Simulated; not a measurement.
Gas-phase electronic energies from the program, PBE0-D4/def2-TZVP geometries. CCSD(T)/CBS adds triple-zeta CCSD(T) − MP2 to the extrapolated MP2 energy (def2 sets, frozen cores). Functionals use def2-TZVPP. B3LYP here is the variant with VWN-RPA as its local correlation; programs differ in this. HSE06 is defined as in plane-wave codes. Scalar relativity is left out up to krypton. One conformer a species, not always the lowest.

Consider the formal exchange of groups at a C–C bond: `C[CH2][ZnH]` + `O[SiH](F)F` → `C[Si](O)(F)F` + `[CH3][ZnH]`.

Q: Is it downhill or uphill in electronic energy at CCSD(T)/CBS, and by how much? (Best estimate.)

A: the program gave: Downhill: ΔE = -77.3 kJ/mol.

Q: What do these levels give: LDA (SPW92), B3LYP-D4, HSE06-D4, HSE06, CAM-B3LYP, CCSD/CBS(def2)? (Estimate.)

A: Computed: LDA (SPW92) -80.4, B3LYP-D4 -78.2, HSE06-D4 -79.9, HSE06 -79.1, CAM-B3LYP -78.7, CCSD/CBS(def2) -77.4 kJ/mol.

Largest T1 diagnostic among the species: 0.014.

At CCSD(T), def2-SVP lies +15.6 kJ/mol from the extrapolated value and def2-TZVPP +1.1 kJ/mol. From BLYP to BHLYP (50 % exact exchange), in def2-TZVPP and without D4, ΔE moves by −3.8 kJ/mol.

Wall-clock times of runs on species here (6 to 9 atoms): PBE0-D4/def2-TZVPP single point (4 runs), 1 to 2.1 s each; PBE0-D4/def2-TZVP vibrational analysis (4 runs), 20 to 72 s each. They ran on 2 to 4 threads of AMD EPYC 7B13 or Arm Neoverse V2 (where recorded). Some hosts were shared, and the program was a development build.
